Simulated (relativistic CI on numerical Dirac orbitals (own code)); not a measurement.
**Electric-dipole transitions in Rf+**

Calculated at this level of theory: Dirac-Coulomb-Breit CI, separate exchange-only KLI orbitals for each configuration, model QED (radiative potential, 1s self-energy scaled to tabulated hydrogen-like ionisation energies), valence Slater integrals scaled by 0.85, P86 correlation energy added to each configuration (own radial code, finite nucleus).

Configurations in the expansion (outside the closed core [Rn] 5f14): 6d.7s2, 6d2.7s, 6d3, 6d.7s.7p, 7s2.7p, 6d2.7p, 6d.7s.7d, 7s2.6f, 7s2.8p, 7s2.8s, 6d.7s.7f, 7s2.9s, 6d.7s.8s, 7s2.7d, 6d2.7d, 7s2.8d, 7s2.9p, 6d2.6f, 7s2.10s, 6d.7s.8p, 7s2.9d, 7s2.10p, 6d2.8s, 7s2.6g, 7s.7p.7d, 6d.7s.6f, 7s2.7f, 7s2.10d, 6d.7s.9s, 6d2.7f, 6d.7p2, 7p3, 6f.7p2, 7p2.8p, 7s.7p2, 7p2.7d, 6d.7d2, 7p.7d2, 6f.7d2, 7d2.8p, 6d.6f2, 6f2.7p, 6f3, 6f2.8p, 6d.7f2, 7p.7f2, 6f.7f2, 7f2.8p, 7s.6f.7p, 6f.7p.7d. Double excitations out of closed p, d and f shells are left out; levels of such configurations are missing from the list, as are those of other unlisted configurations, and high levels can miss mixing partners. These lack a partner that the ground configuration has and come out too high: 7s2.8s, 7s2.9s, 7s2.8d, 7s2.9p, 7s2.10s.

| λ vac (Å) | Lower | Upper | A (s⁻¹) | log gf | S velocity/length |
| --- | --- | --- | --- | --- | --- |
| 1123.3 | 6d2.7s 4F_9/2 [7] | 6d.7s.7f 4G°_11/2 [375] | 7.00e+08 | 0.20 | 0.66 |
| 1242.9 | 6d.7s2 2D_5/2 [2] | 7s2.6f 2F°_7/2 [144] | 5.39e+08 | 0.00 | 0.95 |
| 1288.0 | 6d2.7s 4F_9/2 [7] | 6d.7s.6f 4G°_11/2 [241] | 5.98e+08 | 0.25 | 1.11 |
| 1440.7 | 6d2.7s 2G_9/2 [18] | 6d.7s.6f 2H°_11/2 [259] | 6.56e+08 | 0.39 | 1.03 |
| 1605.1 | 7s2.7p 2P°_1/2 [5] | 7s.7p2 2P_1/2 [109] | 1.75e+09 | 0.13 | 0.83 |
| 1636.6 | 7s2.7p 2P°_1/2 [5] | 7s.7p2 2D_3/2 [106] | 1.37e+09 | 0.34 | 0.82 |
| 1774.4 | 6d.7s2 2D_5/2 [2] | 6d2.7p 4F°_5/2 [67] | 4.54e+08 | 0.11 | 0.87 |
| 1801.4 | 6d.7s2 2D_5/2 [2] | 6d.7s.7p 2P°_3/2 [63] | 6.68e+08 | 0.11 | 0.77 |
| 1854.7 | 6d.7s2 2D_3/2 [1] | 6d.7s.7p 2F°_5/2 [49] | 8.18e+08 | 0.40 | 0.95 |
| 1860.4 | 6d.7s2 2D_3/2 [1] | 6d.7s.7p 2P°_1/2 [48] | 1.56e+09 | 0.21 | 0.74 |
| 1902.4 | 6d2.7s 4F_3/2 [3] | 6d2.7p 4D°_1/2 [78] | 1.04e+09 | 0.05 | 0.71 |
| 1942.0 | 6d.7s2 2D_5/2 [2] | 6d.7s.7p 2F°_7/2 [56] | 5.49e+08 | 0.40 | 0.90 |
| 1945.7 | 6d2.7s 4F_7/2 [6] | 6d2.7p 2G°_7/2 [85] | 3.44e+08 | 0.19 | 0.77 |
| 1954.7 | 6d.7s2 2D_5/2 [2] | 6d.7s.7p 2F°_5/2 [55] | 4.05e+08 | 0.14 | 0.85 |
| 1979.7 | 6d2.7s 4P_3/2 [10] | 6d2.7p 4D°_5/2 [98] | 4.62e+08 | 0.21 | 0.83 |
| 2022.9 | 6d.7s2 2D_5/2 [2] | 6d.7s.7p 2P°_3/2 [52] | 4.70e+08 | 0.06 | 0.71 |
| 2024.4 | 6d.7s2 2D_5/2 [2] | 6d.7s.7p 2F°_7/2 [51] | 1.83e+08 | -0.05 | 0.94 |
| 2055.5 | 6d2.7s 4F_5/2 [4] | 6d2.7p 4F°_7/2 [71] | 3.15e+08 | 0.20 | 0.97 |
| 2058.7 | 6d2.7s 4F_9/2 [7] | 6d2.7p 4F°_9/2 [84] | 3.26e+08 | 0.32 | 0.76 |
| 2059.2 | 6d.7s2 2D_3/2 [1] | 6d.7s.7p 2D°_3/2 [40] | 8.18e+08 | 0.32 | 0.80 |
| 2075.7 | 6d2.7s 2G_9/2 [18] | 6d2.7p 2H°_11/2 [110] | 4.49e+08 | 0.54 | 1.09 |
| 2079.1 | 6d2.7s 4F_9/2 [7] | 6d2.7p 4G°_11/2 [82] | 6.49e+08 | 0.70 | 0.98 |
| 2100.7 | 6d2.7s 2G_9/2 [18] | 6d2.7p 2G°_9/2 [108] | 3.90e+08 | 0.41 | 0.83 |
| 2106.8 | 6d2.7s 4F_7/2 [6] | 6d2.7p 4G°_9/2 [73] | 3.12e+08 | 0.32 | 0.96 |
| 2171.3 | 6d.7s2 2D_5/2 [2] | 6d.7s.7p 2D°_5/2 [45] | 2.23e+08 | -0.02 | 0.78 |
| 2216.7 | 6d2.7s 4F_9/2 [7] | 6d2.7p 2G°_7/2 [74] | 2.41e+08 | 0.15 | 0.61 |
| 2405.3 | 6d2.7s 4F_7/2 [6] | 6d2.7p 4G°_9/2 [60] | 1.43e+08 | 0.09 | 0.96 |
| 2451.1 | 6d.7s.7p 4F°_9/2 [37] | 6d.7s.7d 4G_11/2 [159] | 6.22e+08 | 0.83 | 0.75 |
| 2580.2 | 6d2.7s 4F_9/2 [7] | 6d2.7p 4G°_9/2 [60] | 1.90e+08 | 0.28 | 0.78 |
| 2941.4 | 6d2.7p 4G°_11/2 [82] | 6d2.7d 4H_13/2 [289] | 4.88e+08 | 0.95 | 0.72 |

Terms are leading LS components. Brackets give the number of a level in order of energy, since labels repeat. The list gives strong lines, with weight on those to low levels, among the lowest 400 of 1712 levels, so that lines to higher ones, which can be the strongest, are missing, and without lines across small gaps between configurations, and without 25 lines that miss the measured interval by over 3.5 %, start from a term whose rates miss tabulated ones by over 60 %, have gauges far apart or, lacking measured levels, span too small a gap for the errors found; lines with a level outside our table were not tested and can miss by more. Levels whose partners in the same complex of configurations lie outside the list can be far off, and so can their lines. Rates are taken at the computed energies, electric ones in the length gauge. A velocity-to-length ratio far from 1 marks an uncertain rate.

For a near-neutral ion this model can misplace configurations by up to about 10,000 cm⁻¹ (more where the count of f electrons changes) and terms by 10 to 25 % of their spread. Rates follow the energies as ν³ (E1, M1) or ν⁵ (E2), so they and the lifetimes can be off by large factors. The fine structure of a lone outer electron comes out too small, for d and f at times inverted, and misplaced configurations move strength between like terms.

LS names give the leading component of a level, which can be under half, so a name can repeat, a term be missing and a line seem to break the LS rules.

Cost: the run behind this took 8.8 s of wall time on one thread of Intel Xeon Platinum 8559C (Emerald Rapids). The host was shared with other jobs, which can slow a run.
